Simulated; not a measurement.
The structure below was handed to an optimiser as a first guess. CH3ClSi, drawn as [CH][SiH2]Cl.

```xyz
6

Si    -0.3970    -0.1050     0.0259
Cl    -1.8870     1.2947    -0.4262
C      1.2818     0.6827    -0.1888
H     -0.5162    -1.2580    -0.8788
H     -0.5524    -0.5551     1.4171
H      2.0707    -0.0594     0.0508
```
Charge 0, spin multiplicity 1.

Q: What does the optimisation end at, by PBE/def2-TZVP, restricted as run?

A: After 7 energy evaluations the energy has fallen by 4.07 kJ/mol and the intended bonds are there. The end point (Cs): first-order saddle, 351i cm⁻¹. The lowest imaginary mode moves mainly H4, H5, H6. The symmetry of the start probably held the run here.
Displaced along the imaginary mode, the structure relaxes by a further 308.9 kJ/mol and now it rearranges, SMILES C=[SiH]Cl. No longer counted as bonds: Si1–H4 (1.50 → 2.48 Å). Newly counted as bonds: C3–H4 (2.74 → 1.09 Å). The end point (Cs): minimum.

Final geometry:
Distances (Å): Si1–Cl2 2.047, Si1–C3 1.703, Si1–H5 1.483, C3–H4 1.089, C3–H6 1.091; angles (°): Cl2–Si1–C3 124.0, Cl2–Si1–H5 110.7, C3–Si1–H5 125.3, Si1–C3–H4 123.9, Si1–C3–H6 119.1, H4–C3–H6 117.0.

Another start of this set ends 45.2 kJ/mol lower at this level (C[Si]Cl; Cs). At the first point: The multiplicity was held at 1; other spin states were not compared, and one may lie lower. Bonds are judged by distance (1.2 times the sum of covalent radii, 1.32 for bridging hydrogen, 1.5 where pieces are held stiffly; atoms across a flat four-ring of two O, N, S or halogen bridges, and doubly bridged s-block atoms, are not joined).
